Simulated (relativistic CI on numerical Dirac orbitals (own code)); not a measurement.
# Inner-shell lines of Te XXXI

Method of calculation: Dirac-Coulomb-Breit CI, KLI orbitals optimised for each configuration, model QED, unscaled Slater integrals (own radial code, finite nucleus).

CI space (outside the closed core 1s2 2p6 3s2 3p6): 2s2.3d4, 2s.3d4.4p. Levels of other configurations are missing.

The table holds the strongest lines. The upper levels have an inner-shell vacancy. Auger decay, open to those above the ionisation limit, is not computed, and radiative decays to configurations outside the model are missing too. Absolute energies can be off by a few tenths of a per cent, so close lines can change order. LS names give the leading component, which can be well under half, for lower levels too. Brackets number the levels in order of energy.

```tsv
E (eV)	Upper	Lower	A (s⁻¹)	gA (s⁻¹)
5268.8	2s.3d4.4p 5F°_5 [43]	2s2.3d4 5D_4 [5]	1.34e+13	1.48e+14
5272.0	2s.3d4.4p 5I°_6 [61]	2s2.3d4 3H_5 [10]	1.10e+13	1.43e+14
5273.0	2s.3d4.4p 3I°_7 [72]	2s2.3d4 3H_6 [12]	1.50e+13	2.25e+14
5276.6	2s.3d4.4p 5I°_7 [133]	2s2.3d4 1I_6 [20]	8.92e+12	1.34e+14
5293.4	2s.3d4.4p 3I°_7 [153]	2s2.3d4 3H_6 [12]	9.19e+12	1.38e+14
5295.2	2s.3d4.4p 3H°_5 [155]	2s2.3d4 3H_5 [10]	1.46e+13	1.60e+14
5295.8	2s.3d4.4p 3H°_6 [168]	2s2.3d4 3H_6 [12]	1.86e+13	2.42e+14
5296.5	2s.3d4.4p 3I°_7 [253]	2s2.3d4 1I_6 [20]	1.34e+13	2.01e+14
5297.8	2s.3d4.4p 3H°_6 [265]	2s2.3d4 1I_6 [20]	1.78e+13	2.32e+14
5298.3	2s.3d4.4p 3G°_4 [208]	2s2.3d4 3G_4 [13]	1.55e+13	1.40e+14
5298.5	2s.3d4.4p 3F°_4 [356]	2s2.3d4 1G_4 [31]	1.66e+13	1.50e+14
5298.6	2s.3d4.4p 5G°_6 [174]	2s2.3d4 3H_5 [10]	1.13e+13	1.48e+14
5300.4	2s.3d4.4p 1H°_5 [362]	2s2.3d4 1G_4 [31]	1.59e+13	1.74e+14
5301.5	2s.3d4.4p 5H°_7 [209]	2s2.3d4 3H_6 [12]	1.51e+13	2.27e+14
5302.4	2s.3d4.4p 3G°_5 [288]	2s2.3d4 1I_6 [20]	1.67e+13	1.84e+14
5302.6	2s.3d4.4p 1F°_3 [368]	2s2.3d4 1G_4 [31]	2.12e+13	1.49e+14
5303.8	2s.3d4.4p 1D°_2 [390]	2s2.3d4 1D_2 [33]	2.86e+13	1.43e+14
5304.8	2s.3d4.4p 3H°_6 [294]	2s2.3d4 3G_5 [19]	1.43e+13	1.86e+14
5305.8	2s.3d4.4p 3I°_7 [305]	2s2.3d4 1I_6 [20]	1.85e+13	2.78e+14
5306.2	2s.3d4.4p 5F°_5 [274]	2s2.3d4 3F_4 [16]	1.31e+13	1.44e+14
```

The calculation behind this needed 0.69 s of wall time on one thread (processor not recorded).
